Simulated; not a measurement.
Calculated with an electronic-structure code (gas phase, PBE0-D4/def2-TZVP geometries, no zero-point term in ΔE). CCSD(T)/CBS is the MP2 limit (def2-TZVPP, def2-QZVPP) plus CCSD(T) − MP2 in def2-TZVPP, frozen cores. This one scheme is used for every species. Functionals use def2-TZVPP. Each species was taken in one conformer, which may not be the lowest.

Consider the redistribution: `C[Si](F)(Cl)C#N` + `N[SiH2][SiH3]` → `C[SiH](F)C#N` + `N[SiH2][SiH2]Cl`.

| level | ΔE (eV) |
| --- | --- |
| r2SCAN | 0.14 |
| CCSD(T)/def2-SVP | 0.15 |

Task: What does CCSD(T)/CBS give? (Best estimate.)

Result: The calculation gave: +0.09 eV. The listed levels differ from it by 0.05, 0.06 eV.

Largest T1 diagnostic among the species: 0.012.

At CCSD(T), def2-SVP lies +0.06 eV from the extrapolated value and def2-TZVPP +0.03 eV. Leaving LDA and LC-ωPBE aside and taking each functional with its dispersion term where it has one, the values, not all of them listed here, spread over 0.10 eV, from BHLYP-D4 to B97M-V. LDA lies +0.04 eV from PBE without D4. In def2-TZVPP, CCSD(T) changes the Hartree–Fock value by +0.09 eV (the triples alone add +0.01 eV) and MP2 changes it by +0.08 eV.

CCSD(T)/CBS has its own doubt, a few kJ/mol and more with outer-core shells, so smaller differences from it don't rank the levels.

Wall-clock times of runs on species here (9 to 10 atoms): LC-wPBE/def2-TZVPP single point (3 runs), 3.7 to 6.5 s each on 2 threads; PBE0-D4/def2-TZVP vibrational analysis (3 runs), 1.8 to 3.3 min each on 2 threads, plus one NVIDIA H100 GPU for one of the runs. They ran on AMD EPYC 7R13 or Arm Neoverse V1 (where recorded). Some hosts and some GPUs were shared with other jobs. The program was a development build.
